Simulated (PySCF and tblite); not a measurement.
Values are calculated unless marked as measured or tabulated.
System: C₆H₆F (charge +1), numbered as in [F:1][C+:2]1[CH:3]=[CH:4][CH2:5][CH:6]=[CH:7]1.

Level: PBE0/pcSseg-1 + D3(BJ), IEF-PCM dimethylsulfoxide on B3LYP-D3(BJ)/def2-SVP stationary points, with GFN2-xTB thermal terms. Rates follow Eyring's equation with the number of equivalent paths and no tunnelling. Run with tblite and PySCF.

Tunnelling of the moving H, left out here, will speed the real process. The ion is treated without a counter-ion.

(1) How high is the barrier to the shift of H on C5 from C5 to C4, through which structure does it pass, and what rate follows at 298 K?

Results:

(1) The electronic barrier is 14.3 kcal/mol and ΔG‡(298 K) 12.7 kcal/mol, over a C1 saddle with an imaginary mode of 731i cm⁻¹ (GFN2-xTB). With 4 equivalent paths, k is 1.3×10⁴ s⁻¹, a mean lifetime of the start of 79 µs against this motion. The end lies 7.0 kcal/mol above the start in free energy.

The calculation behind this (13 atoms in its input) needed 2.5 min of wall time on one thread of Arm Neoverse V1, with a peak memory of 0.86 GiB. The host was shared with other jobs.
